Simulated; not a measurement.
A set of 12 reactions (redistribution), with CCSD(T)/CBS values in kJ/mol:

| reaction | ΔE |
| --- | --- |
| `O[Si](O)(F)CF` + `C=C[SiH2][SiH](O)O` → `C=C[SiH2][Si](O)(O)F` + `O[SiH](O)CF` | 0.9 |
| `CB(N)P` + `CO[SiH2]S` → `CB(N)S` + `CO[SiH2]P` | -9.6 |
| `C[O][SnH2][S]C` + `C[O][Sn][F]` → `C[O][SnH2][F]` + `C[O][Sn][S]C` | 28.1 |
| `C[O][Y]([NH2])[NH2]` + `[OH][SnH2][Cl]` → `[NH2][Y]([NH2])[Cl]` + `C[O][SnH2][OH]` | 10.8 |
| `[CH3][Al]([NH2])[SH]` + `[SiH3]N([SiH3])[Si]Br` → `[CH3][Al]([NH2])[Br]` + `[SiH3]N([SiH3])[Si]S` | -6.5 |
| `C[N](C)[Zr]1234([CH3])([Cl])[C@H]5[C@@H]1[C@@H]2[C@@H]3[C@H]54` + `CC[SiH2][SeH]` → `C[N](C)[Zr]1234([CH3])([CH3])[C@H]5[C@@H]1[C@@H]2[C@@H]3[C@H]54` + `ClC[SiH2][SeH]` | 268.5 |
| `CB(N)P` + `[SiH3]OBS` → `CB(N)O[SiH3]` + `PBS` | -10.6 |
| `CB(N)P` + `N[SiH2]O[SiH2][SiH3]` → `CB(N)[SiH2][SiH3]` + `N[SiH2]OP` | 133.4 |
| `N[CH2][ZnH]` + `NBOCN` → `NC[O][ZnH]` + `NBCN` | 33.0 |
| `O[SiH2]/N=C/F` + `F[SiH2]C#[C][GeH3]` → `O[SiH2]C#[C][GeH3]` + `F/C=N/[SiH2]F` | -3.5 |
| `C[SiH2][SnH2][CH3]` + `Cl[CH2][AlH][Cl]` → `C[SiH2][AlH][CH2]Cl` + `[CH3][SnH2][Cl]` | 90.4 |
| `CB(C)[SiH2]F` + `C[SiH2][SiH2][SeH]` → `CB(C)[SeH]` + `C[SiH2][SiH2][SiH2]F` | -46.4 |

Isolated molecules relaxed with PBE0-D4/def2-TZVP; ΔE leaves out vibrations. CCSD(T)/CBS adds triple-zeta CCSD(T) − MP2 to the extrapolated MP2 energy (def2 sets, frozen cores). This one scheme is used for every species. Double bonds are as drawn, so ΔE can hold a change between cis and trans. Functionals use def2-TZVPP. B3LYP here is the variant with VWN-RPA as its local correlation; programs differ in this. Elements past krypton have def2 core potentials. For Br, Ge, Se, Sn, Y, Zr outer-core shells are correlated without core-valence functions, which leaves a few kJ/mol of doubt a bond. Scalar relativity is left out up to krypton. Each species was taken in one conformer, which may not be the lowest. Close contacts that the SMILES don't draw, and that count in the energies: H···Zr 2.55 Å in `C[N](C)[Zr]1234([CH3])([Cl])[C@H]5[C@@H]1[C@@H]2[C@@H]3[C@H]54`; Al···Cl 2.46 Å in `Cl[CH2][AlH][Cl]`; Cl···Al 2.46 Å in `C[SiH2][AlH][CH2]Cl`.

Task: Give the mean, mean absolute and largest difference (level minus CCSD(T)/CBS, kJ/mol) for: PBE0-D4, B3LYP-D4, ωB97X-V, ωB97M-V, B2PLYP, PBE, MP2/def2-TZVPP, SCS-MP2/def2-TZVPP, CCSD(T)/def2-TZVPP, MP2/def2-QZVPP, SCS-MP2/def2-QZVPP, HF/CBS(def2), MP2/CBS(def2), CCSD/CBS(def2). (Estimate.)

Result: the program gave:
| level | mean | mean absolute | largest |
| --- | --- | --- | --- |
| PBE0-D4 | -1.4 | 2.7 | -6.3 |
| B3LYP-D4 | -0.9 | 2.8 | -7.4 |
| ωB97X-V | -0.5 | 1.7 | -5.6 |
| ωB97M-V | 0.8 | 1.8 | 4.7 |
| B2PLYP | 0.2 | 1.2 | 4.5 |
| PBE | -3.2 | 4.7 | -15.3 |
| MP2/def2-TZVPP | 2.4 | 3.4 | 13.4 |
| SCS-MP2/def2-TZVPP | 1.3 | 1.7 | 6.3 |
| CCSD(T)/def2-TZVPP | -0.2 | 1.6 | -3.8 |
| MP2/def2-QZVPP | 2.4 | 2.7 | 11.1 |
| SCS-MP2/def2-QZVPP | 1.4 | 1.5 | 4.2 |
| HF/CBS(def2) | 0.7 | 3.5 | 11.8 |
| MP2/CBS(def2) | 2.5 | 2.6 | 10.1 |
| CCSD/CBS(def2) | 0.4 | 0.8 | 2.7 |

The largest T1 diagnostic in the set is 0.017, for `C[O][Sn][F]` (customary mark 0.02).

CCSD(T)/CBS is a level of theory with its own doubt, and the functionals carry their triple-zeta basis error, so these figures describe this set and don't rank the functionals.

Wall-clock times of runs on species here (6 to 28 atoms): PBE0-D4/def2-TZVPP single point (46 runs), 1.4 to 15 s each on 2 to 11 threads, plus one NVIDIA H100 GPU for 9 of the runs; wB97X-V/def2-TZVPP single point (46 runs), 2.3 to 30 s each on 2 to 11 threads, plus one NVIDIA H100 GPU for 9 of the runs; wB97M-V/def2-TZVPP single point (46 runs), 2.9 to 37 s each on 2 to 11 threads, plus one NVIDIA H100 GPU for 9 of the runs; CCSD(T)/def2-QZVPP single point (4 runs), 14 s to 2.4 min each on one NVIDIA H100 GPU, with 2 to 3 threads; PBE0-D4/def2-TZVP relaxation (46 runs), 9 s to 3.5 min each on 2 to 11 threads, plus one NVIDIA H100 GPU for 12 of the runs; PBE0-D4/def2-TZVP vibrational analysis (28 runs), 42 s to 9 min each on 2 to 4 threads, plus one NVIDIA H100 GPU for 2 of the runs. They ran on various AMD EPYC, Arm Neoverse and Intel Xeon processors (where recorded). Some hosts and some GPUs were shared with other jobs. The program was a development build.
